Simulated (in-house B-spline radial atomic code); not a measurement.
A calculation on Rn2+ (an excited or competing configuration): its settings, and results tabulated from the run. Computed with a B-spline radial code for spherical atoms: Dirac-Hartree-Fock, average of the jj configuration, Fermi nucleus of rms radius 5.6915 fm.

In the input, a minus or plus after the letter marks the j = l - 1/2 or j = l + 1/2 subshell.

Command:
```bash
python run_scf.py task.json out
```
Settings (nuclear radius in fm, mass in u):
```
Z                86
configuration    1s2 2s2 2p6 3s2 3p6 3d10 4s2 4p6 4d10 4f14 5s2 5p6 5d10 6s1 6p+4 8p-1
hamiltonian      dirac
method           hf
spin_polarised   False
nucleus          fermi
rms_radius       5.6915
atomic_mass      222.01758
speed_of_light   137.035999084
```

Output (hartree, bohr):
```
 radial grid: 80 intervals, B-splines of order 8, outer radius 60 bohr

 iter        energy (Eh)    residual
    1      -23597.222514    1.28e+00
    2      -23598.936685    9.38e-02
    3      -23599.033159    2.89e-02
    4      -23599.039589    1.26e-02
    5      -23599.040984    2.21e-03
    6      -23599.041055    4.97e-04
    7      -23599.041060    1.10e-04
    8      -23599.041061    2.50e-05
    9      -23599.041061    1.61e-06
   10      -23599.041061    1.45e-07

 total energy                    -23599.04106
 kinetic                           27941.5833
 electron-nucleus                 -60026.0159
 electron-electron                  8485.3916

 first-order corrections (not in the total)
   Gaunt                            32.8732
   retardation                      -3.4816
   frequency dependence             -0.7172
   self-energy                      25.4708
   Uehling                          -5.7561
   Wichmann-Kroll                    0.2823
   recoil                            0.0342

 orbital      occ     eigenvalue          <r>       <r^2>       <1/r>       r_max    small
 1s1/2      2.000     -3642.2621    0.0150432  0.00031531      109.17    0.009128  1.09e-01
 2s1/2      2.000      -669.9394    0.0624989  0.00469414     27.2405     0.05362  2.54e-02
 2p1/2      2.000      -643.4716    0.0510971  0.00328669     27.1497     0.03895  2.54e-02
 2p3/2      4.000      -542.2479    0.0604833  0.00445753      21.072      0.0471  2.21e-02
 3s1/2      2.000      -167.9686     0.162323   0.0303045      9.9797      0.1509  8.63e-03
 3p1/2      2.000      -156.0315     0.153251   0.0274795     9.87576      0.1404  8.56e-03
 3p3/2      4.000      -132.8726     0.170186   0.0336737     8.28602      0.1566  7.59e-03
 3d3/2      4.000      -113.7075     0.147633   0.0255887     8.16769      0.1213  7.45e-03
 3d5/2      6.000      -108.9004     0.152729   0.0272586     7.82534      0.1257  7.19e-03
 4s1/2      2.000       -42.4483     0.356257    0.143311     4.24114      0.3379  3.01e-03
 4p1/2      2.000       -37.1517     0.356467    0.144619     4.12952      0.3351  2.91e-03
 4p3/2      4.000       -31.2600     0.389989     0.17281     3.60369      0.3666  2.57e-03
 4d3/2      4.000       -22.6850     0.391192    0.176513     3.40888      0.3567  2.36e-03
 4d5/2      6.000       -21.5776      0.40194    0.186108     3.28959      0.3664  2.26e-03
 4f5/2      6.000       -10.3307     0.403208    0.192148     2.97639      0.3196  1.90e-03
 4f7/2      8.000       -10.0662     0.408852    0.197428     2.93135       0.324  1.86e-03
 5s1/2      2.000        -9.5312      0.77637    0.673608     1.78742      0.7245  8.41e-04
 5p1/2      2.000        -7.5230     0.818376    0.752154     1.67479      0.7532  7.59e-04
 5p3/2      4.000        -6.3047     0.893678    0.896225     1.49395      0.8217  6.55e-04
 5d3/2      4.000        -3.2939         1.04     1.23073     1.25986      0.9154  4.86e-04
 5d5/2      6.000        -3.1300      1.07794     1.32411     1.20994      0.9434  4.54e-04
 6s1/2      1.000        -2.0519      1.79612     3.59965    0.725032       1.635  1.81e-04
 6p3/2      4.000        -1.2605      2.23029     5.55246    0.566394           2  1.15e-04
 8p1/2      1.000        -0.2518      8.76953     85.5895     0.14901        8.91  1.29e-05
```

Time taken, with all properties: 1.7 s on 1 thread of x86-64 server CPU, with other jobs on the host.

For the Dirac Hamiltonian the kinetic term is c α·p + (β - 1)c².
